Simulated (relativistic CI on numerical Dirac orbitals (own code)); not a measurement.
**Forbidden transitions in Db50+**

These numbers are calculated, not measured: Dirac-Coulomb-Breit CI, KLI orbitals optimised for each configuration, a model potential for QED, unscaled Slater integrals (own radial code, finite nucleus).

Configuration list (outside the closed core [Ar] 3d10): 4s2 4p6 4d10 4f9, 4s2 4p6 4d9 4f10, 4s2 4p5 4d10 4f10, 4s2 4p6 4d10 4f7 5s2, 4s 4p6 4d10 4f10, 4p6 4d10 4f11, 4p6 4d10 4f10 5s, 4p6 4d10 4f9 5s2. Levels of other configurations are missing.

```tsv
λ vac (nm)	Lower	Upper	Type	A (s⁻¹)	gf	Branching (%)
36.021	4s2 4p6 4d10 4f9 4I°_15/2 [1]	4s2 4p6 4d10 4f9 4H°_13/2 [17]	M1	6.09e+04	1.66e-05	81.6
40.530	4s2 4p6 4d10 4f9 4F°_9/2 [2]	4s2 4p6 4d10 4f9 2H°_9/2 [19]	M1	1.33e+05	3.27e-05	71.0
41.115	4s2 4p6 4d10 4f9 4I°_15/2 [1]	4s2 4p6 4d10 4f9 4K°_17/2 [12]	M1	5.22e+04	2.38e-05	99.3
43.236	4s2 4p6 4d10 4f9 4G°_11/2 [3]	4s2 4p6 4d10 4f9 2H°_9/2 [19]	M1	4.82e+04	1.35e-05	25.8
43.801	4s2 4p6 4d10 4f9 4G°_11/2 [3]	4s2 4p6 4d10 4f9 2I°_11/2 [18]	M1	1.56e+05	5.37e-05	91.9
44.217	4s2 4p6 4d10 4f9 2P°_3/2 [4]	4s2 4p6 4d10 4f9 4P°_3/2 [22]	M1	1.36e+05	1.59e-05	69.2
47.719	4s2 4p6 4d10 4f9 4I°_15/2 [1]	4s2 4p6 4d10 4f9 6H°_15/2 [8]	M1	2.26e+05	1.23e-04	100.0
49.732	4s2 4p6 4d10 4f9 2D°_5/2 [5]	4s2 4p6 4d10 4f9 4G°_7/2 [27]	M1	5.71e+04	1.69e-05	47.2
50.361	4s2 4p6 4d10 4f9 4I°_15/2 [1]	4s2 4p6 4d10 4f9 6H°_13/2 [7]	M1	2.54e+05	1.35e-04	92.9
50.663	4s2 4p6 4d10 4f9 4F°_9/2 [2]	4s2 4p6 4d10 4f9 6F°_9/2 [11]	M1	6.02e+04	2.32e-05	24.0
51.693	4s2 4p6 4d10 4f9 4F°_9/2 [2]	4s2 4p6 4d10 4f9 4F°_7/2 [10]	M1	2.60e+05	8.33e-05	97.4
53.115	4s2 4p6 4d10 4f9 2P°_3/2 [4]	4s2 4p6 4d10 4f9 4D°_5/2 [16]	M1	1.32e+05	3.35e-05	86.6
53.454	4s2 4p6 4d10 4f9 4F°_9/2 [2]	4s2 4p6 4d10 4f9 6F°_11/2 [9]	M1	7.85e+04	4.03e-05	67.5
54.930	4s2 4p6 4d10 4f9 2P°_3/2 [4]	4s2 4p6 4d10 4f9 4D°_1/2 [15]	M1	2.30e+05	2.08e-05	100.0
54.962	4s2 4p6 4d10 4f9 4G°_11/2 [3]	4s2 4p6 4d10 4f9 6F°_9/2 [11]	M1	1.82e+05	8.26e-05	72.6
55.896	4s2 4p6 4d10 4f9 2F°_7/2 [6]	4s2 4p6 4d10 4f9 4G°_7/2 [27]	M1	4.71e+04	1.77e-05	38.9
56.706	4s2 4p6 4d10 4f9 2D°_5/2 [5]	4s2 4p6 4d10 4f9 4P°_3/2 [22]	M1	6.04e+04	1.16e-05	30.7
58.262	4s2 4p6 4d10 4f9 4G°_11/2 [3]	4s2 4p6 4d10 4f9 6F°_11/2 [9]	M1	3.75e+04	2.29e-05	32.3
58.762	4s2 4p6 4d10 4f9 2D°_5/2 [5]	4s2 4p6 4d10 4f9 4G°_5/2 [20]	M1	1.50e+05	4.67e-05	77.7
69.432	4s2 4p6 4d10 4f9 4G°_11/2 [3]	4s2 4p6 4d10 4f9 6H°_13/2 [7]	M1	1.96e+04	1.98e-05	7.1
```

Terms are leading LS components. Brackets give the number of a level in order of energy, since labels repeat. The list gives strong lines, with weight on those to low levels, among the lowest 200 of 2768 levels, so that lines to higher ones, which can be the strongest, are missing. Levels whose partners in the same complex of configurations lie outside the list can be far off, and so can their lines. Rates are taken at the computed energies, electric ones in the length gauge.

At this charge energies of transitions that change n are usually good to better than 1 %, and those within a shell (Δn = 0) to a few per cent.

LS names give the leading component of a level, which can be under half, so a name can repeat, a term be missing and a line seem to break the LS rules.

Run time: the calculation behind this took 1.7 s of wall time on one thread (processor not recorded).
